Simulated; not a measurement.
Reactions of CH6BFSi, SMILES `BC[SiH2]F`.

Isolated molecules relaxed with PBE0-D4/def2-TZVP; ΔE leaves out vibrations. CCSD(T)/CBS adds triple-zeta CCSD(T) − MP2 to the extrapolated MP2 energy (def2 sets, frozen cores). This one scheme is used for every species. For Ge outer-core shells are correlated without core-valence functions, which leaves a few kJ/mol of doubt a bond. Scalar relativity is left out up to krypton. One conformer a species, not always the lowest.

(1) Order these by ΔE at CCSD(T)/CBS, lowest first. (Estimate.)
A. `BC[SiH2]F` + H–F → `FC[SiH2]F` + BH₃
B. `BC[SiH2]F` + `C=N` → `C=N[SiH2]F` + `BC`
C. `BC[SiH2]F` + `OB[SiH2][SiH2]F` → `BC[SiH2]BO` + `F[SiH2][SiH2]F`
D. `BC[SiH2]F` + `OC(O)F` → `OC(F)O[SiH2]F` + `BC`
E. `BC[SiH2]F` + H₂ → `C[SiH2]F` + BH₃
F. `BC[SiH2]F` + `O[SiH2]C=S` → `BC[SiH2]O` + `F[SiH2]C=S`
G. `BC[SiH2]F` + `[NH2][GeH3]` → `B[NH][GeH3]` + `C[SiH2]F`
H. `BC[SiH2]F` + `C=C(F)[SiH3]` → `B/C=C(\F)[SiH3]` + `C[SiH2]F`

Largest T1 diagnostic: 0.015, for `O[SiH2]C=S`.

Results:

(1) G (-132.4 kJ/mol), D (-90.6 kJ/mol), B (-32.0 kJ/mol), H (-10.7 kJ/mol), E (+2.7 kJ/mol), F (+10.7 kJ/mol), C (+29.9 kJ/mol), A (+150.1 kJ/mol).

Wall-clock times of runs on species here (2 to 13 atoms): PBE0-D4/def2-TZVP relaxation (21 runs), 0.15 to 53 s each on 2 to 4 threads; PBE0-D4/def2-TZVP vibrational analysis (16 runs), 0.15 s to 2.2 min each on 2 threads. They ran on various AMD EPYC, Arm Neoverse and Intel Xeon processors (where recorded). Some hosts were shared with other jobs. The program was a development build.
